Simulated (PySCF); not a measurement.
CH₃Mg, charge +1, singlet, geometry from GFN2-xTB (such geometries of metal compounds can be far from the true shape).

Input for PySCF:
```python
from pyscf import gto, scf, dft

mol = gto.M(
    atom='''
Mg   -0.66340694   -0.39668681   -0.52537335
C     0.81021333    0.48447027    0.64163406
H     1.31116875   -0.33067603    1.18338454
H     0.29824984    1.18120060    1.32087899
H     1.49018477    1.00289557   -0.04958766
''',
    basis='6-31g**',
    charge=1,
    verbose=4,
)

mf = dft.RKS(mol)
mf.xc = 'blyp'
mf.kernel()
```

### Question
Predict the number of basis functions from BLYP/6-31G** (PySCF).

### Answer
47

### Question
Predict the HOMO-LUMO gap from BLYP/6-31G**.

### Answer
2.81 eV

### Question
Predict the total energy from BLYP/6-31G**.

### Answer
-239.6755 Eh

### Question
Estimate the HOMO energy that BLYP/6-31G** returns for this input.

### Answer
-12.01 eV
